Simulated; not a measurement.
`C[CH2][Ga]([F])[SH]` + ethanol → diethyl ether + `[F][GaH][SH]`  (substitution at a C–Ga bond)

Program: an electronic-structure code. Geometries: PBE0-D4/def2-TZVP. ΔE: electronic, gas phase. CCSD(T)/CBS adds triple-zeta CCSD(T) − MP2 to the extrapolated MP2 energy (def2 sets, frozen cores). Functionals use def2-TZVPP. HSE06 is defined as in plane-wave codes. For Ga outer-core shells are correlated without core-valence functions, which leaves a few kJ/mol of doubt a bond. Scalar relativity is left out up to krypton. One conformer a species, not always the lowest.

**Question.** Is it downhill or uphill in electronic energy at CCSD(T)/CBS, and by how much? (An estimate is asked.)

**Answer.** The program gave: Uphill: ΔE = +0.67 eV.

**Question.** What do these levels give: LDA (SPW92), B97M-V, HSE06-D4, BHLYP-D4, CAM-B3LYP-D4, ωB97M-V, B2PLYP, BLYP, PBE0, r2SCAN0, BHLYP, MP2/def2-TZVPP? (Best estimate.)

**Answer.** The calculation gave: LDA (SPW92) 0.50, B97M-V 0.45, HSE06-D4 0.61, BHLYP-D4 0.55, CAM-B3LYP-D4 0.52, ωB97M-V 0.57, B2PLYP 0.58, BLYP 0.56, PBE0 0.59, r2SCAN0 0.58, BHLYP 0.52, MP2/def2-TZVPP 0.68 eV.

Largest T1 diagnostic among the species: 0.014.

From BLYP to BHLYP (50 % exact exchange), in def2-TZVPP and without D4, ΔE moves by −0.04 eV. At CCSD(T), def2-SVP lies −0.25 eV from the extrapolated value and def2-TZVPP −0.07 eV.

Wall times of runs on species here (5 to 15 atoms): PBE0-D4/def2-TZVPP single point (4 runs), 1.8 to 5.5 s each; CCSD(T)/def2-TZVPP single point (4 runs), 28 s to 6.3 min each. They ran on 2 to 4 threads of Arm Neoverse V1 or Intel Xeon 6975P-C (where recorded). Some hosts were shared, so the times are rough. The program was a development build.
